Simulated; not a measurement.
The oxygen ion O3+, configuration [He] 2s2 2p1 (the NIST ground configuration). Method: scalar-relativistic Kohn-Sham, exchange-only PBE, spin-polarised, spherical densities, point nucleus; open shells are filled with parallel spins first; computed with a radial shooting solver on a logarithmic mesh with Libxc functionals.

Unscreened Slater integrals over Kohn-Sham orbitals (cm^-1). They are taken over the spin-up orbitals.

| integral | value |
|---|---|
| F0(2p,2p) | 219580 |
| F2(2p,2p) | 102930 |
| F0(2p,2s) | 210180 |
| G1(2p,2s) | 126660 |
| F0(2p,1s) | 304680 |
| G1(2p,1s) | 41125 |
| F0(2s,2s) | 203990 |
| F0(2s,1s) | 286750 |
| G0(2s,1s) | 24203 |
| F0(1s,1s) | 1037800 |

Derived for the open shells (J is the average intra-shell exchange parameter used in DFT+U). 2p: J = F2/5 = 20590 cm^-1.

The calculation behind this took 0.07 s (wall time) on one thread of Arm Neoverse V2. The host was shared with other jobs, which can slow a run.
